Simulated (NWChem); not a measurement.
System: C2H3BO3; SMILES OB1OC=CO1

Here is an NWChem input.

```
start job
memory heap 200 mb stack 900 mb global 1100 mb
geometry units angstroms noautosym nocenter noautoz
  O     -0.076009    -2.052857     0.000000
  B     -0.028239    -0.706597     0.000000
  O      1.122194     0.065719     0.000000
  C      0.674172     1.362715     0.000000
  C     -0.665867     1.378087     0.000000
  O     -1.150102     0.097966     0.000000
  H      0.799282    -2.451114     0.000000
  H      1.407446     2.165473     0.000000
  H     -1.377305     2.200527     0.000000
end
basis spherical
  * library pcsseg-1
end
dft
  xc pbe0
  iterations 150
end
property
  shielding
end
task dft property
```

NWChem printed, in part:

```
             Northwest Computational Chemistry Package (NWChem) 7.3.0
             --------------------------------------------------------

                             Geometry "geometry" -> ""
                             -------------------------

 Output coordinates in angstroms (scale by  1.889725989 to convert to a.u.)

  No.       Tag          Charge          X              Y              Z
 ---- ---------------- ---------- -------------- -------------- --------------
    1 O                    8.0000    -0.07600900    -2.05285700     0.00000000
    2 B                    5.0000    -0.02823900    -0.70659700     0.00000000
    3 O                    8.0000     1.12219400     0.06571900     0.00000000
    4 C                    6.0000     0.67417200     1.36271500     0.00000000
    5 C                    6.0000    -0.66586700     1.37808700     0.00000000
    6 O                    8.0000    -1.15010200     0.09796600     0.00000000
    7 H                    1.0000     0.79928200    -2.45111400     0.00000000
    8 H                    1.0000     1.40744600     2.16547300     0.00000000
    9 H                    1.0000    -1.37730500     2.20052700     0.00000000

 Effective nuclear repulsion energy (a.u.)     222.1136610339

                              NWChem Property Module
                              ----------------------

  itol2e modified to match energy
  convergence criterion.

                                 NWChem DFT Module
                                 -----------------

 Summary of "ao basis" -> "ao basis" (spherical)
 ------------------------------------------------------------------------------
       Tag                 Description            Shells   Functions and Types
 ---------------- ------------------------------  ------  ---------------------
 O                          pcsseg-1                 7       17   3s3p1d
 B                          pcsseg-1                 7       17   3s3p1d
 C                          pcsseg-1                 7       17   3s3p1d
 H                          pcsseg-1                 3        5   2s1p

  itol2e modified to match energy
  convergence criterion.

[...]

          -----------------------------------------
          Chemical Shielding Tensors (GIAO, in ppm)
          -----------------------------------------

                                NWChem CPHF Module
                                ------------------

  scftype          =     RHF
  nclosed          =       22
  nopen            =        0
  variables        =     2090
  # of vectors     =        3
  tolerance        = 0.10D-03
  level shift      = 0.00D+00
  max iterations   =       50
  max subspace     =       30

 SCF residual:    2.6590729694430430E-005

Iterative solution of linear equations
  No. of variables     2090
  No. of equations        3
  Maximum subspace       30
        Iterations       50
       Convergence  1.0D-04

   iter   nsub   residual    time
   ----  ------  --------  ---------
     1      3    7.23D-01      86.9
     2      6    6.18D-02      92.7
     3      9    2.40D-03      98.4
     4     12    1.56D-04     104.9
     5     15    1.09D-05     111.3

      Atom:    1  O
        Diamagnetic
    387.1836     -7.3668      0.0000
     -7.3668    404.7399     -0.0000
      0.0000     -0.0000    370.9472

        Paramagnetic
   -201.8751     12.6527      0.0000
     12.6527   -106.0182     -0.0000
      0.0000     -0.0000    -60.0351

        Total Shielding Tensor
    185.3086      5.2859      0.0000
      5.2859    298.7217     -0.0000
      0.0000     -0.0000    310.9121

           isotropic =     264.9808
          anisotropy =      68.8970

          Principal Components and Axis System
                 1           2           3
              310.9121    298.9675    185.0627

      1         0.0000      0.0465      0.9989
      2        -0.0000      0.9989     -0.0465
      3         1.0000      0.0000     -0.0000

      Atom:    2  B
        Diamagnetic
    202.5279      0.2052      0.0000
      0.2052    211.6376     -0.0000
      0.0000     -0.0000    180.7910

        Paramagnetic
   -138.8603     -1.6449     -0.0000
     -1.6449   -121.0085     -0.0000
     -0.0000     -0.0000   -101.4990

        Total Shielding Tensor
     63.6676     -1.4397     -0.0000
     -1.4397     90.6291     -0.0000
     -0.0000     -0.0000     79.2920

           isotropic =      77.8629
          anisotropy =      19.2643

          Principal Components and Axis System
                 1           2           3
               90.7058     79.2920     63.5909

      1        -0.0532     -0.0000      0.9986
      2         0.9986      0.0000      0.0532
      3        -0.0000      1.0000      0.0000

      Atom:    3  O
        Diamagnetic
    390.4550      4.6729      0.0000
      4.6729    410.3641      0.0000
      0.0000      0.0000    373.9359

        Paramagnetic
   -251.5098     31.9769      0.0000
     31.9769   -366.2723      0.0000
      0.0000      0.0000    -86.8210

        Total Shielding Tensor
    138.9452     36.6498      0.0000
     36.6498     44.0918      0.0000
      0.0000      0.0000    287.1149

           isotropic =     156.7173
          anisotropy =     195.5964

          Principal Components and Axis System
                 1           2           3
              287.1149    151.4560     31.5810

      1         0.0000      0.9464     -0.3231
      2         0.0000      0.3231      0.9464
      3         1.0000     -0.0000     -0.0000

      Atom:    4  C
        Diamagnetic
    259.6172     -3.2718     -0.0000
     -3.2718    262.9496     -0.0000
     -0.0000     -0.0000    231.4230

[...]
```

Level: PBE0/pcSseg-1, GIAO. The geometry was optimised at PBE0/def2-SVP. The printed shielding anisotropy is the first printed principal value minus the mean of the other two.
